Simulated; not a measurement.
Problem. Ra80+, 8 electrons, occupied as [He] 2s2 2p4. Method: non-relativistic Kohn-Sham, LDA (Slater exchange, Perdew-Wang correlation), spin-unpolarised, spherical densities, point nucleus; relativity is left out, which matters for an element this heavy; computed with a radial shooting solver on a logarithmic mesh with Libxc functionals. Some entries of the table are withheld. Estimate them.

orbital,occ.,eigenvalue (hartree),<r> (bohr),<r^2> (bohr^2)
1s,2,-3678.593,0.01717,0.0003938
2s,2,(1),(2),(3)
2p,4,-849.9637,(4),(5)

Solution. 
(1) 2s eigenvalue (hartree): -862.6388
(2) 2s <r> (bohr): 0.07040
(3) 2s <r^2> (bohr^2): 0.005787
(4) 2p <r> (bohr): 0.05920
(5) 2p <r^2> (bohr^2): 0.004218

Cost: the calculation behind this needed 0.03 s of wall time on one thread (processor not recorded).
